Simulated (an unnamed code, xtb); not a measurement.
One start relaxed at several levels (xtb for GFN2-xTB, else the unnamed code in def2-TZVP with def2 ECPs; the unnamed code runs unrestricted): [ZnI2]+ (intended: bonds Zn1–I2, Zn1–I3), every atom displaced at random, sigma 0.10 A.

```xyz
3

Zn    -0.0138    -0.0710     0.0891
I     -2.1616    -0.8307    -0.5723
I      2.1753     0.9015     0.4831
```
Charge +1, spin multiplicity 2.

Bonds are judged by distance (1.2 times the sum of covalent radii, 1.32 for bridging hydrogen, 1.5 where pieces are held stiffly; atoms across a flat four-ring of two O, N, S or halogen bridges, and doubly bridged s-block atoms, are not joined).

The multiplicity alone is fixed; the levels may sit in different spatial states.

```
level     first stationary point  lowering from it (kcal/mol)  final structure  point group  I–Zn bonds (Å)  lowest mode (cm⁻¹)  rough cost (core-s, shared machine)
--------  ----------------------  ---------------------------  ---------------  -----------  --------------  ------------------  -----------------------------------
GFN2-xTB                 minimum                          0.0       same bonds          D∞h           2.517                  35                                    -
PBE                      minimum                          0.0       same bonds          D∞h           2.457                  53                                  500
PBE0                     minimum                          0.0       same bonds          D∞h           2.441                  49                                  400
```

Spin–orbit coupling is left out, which matters for heavy atoms. The multiplicity was held at 2; other spin states were not compared, and one may lie lower.
GFN2-xTB: This xTB method has no spin polarisation; the multiplicity only sets the occupations.
PBE: At the end point <S²> = 0.75.
PBE0: At the end point <S²> = 0.76.
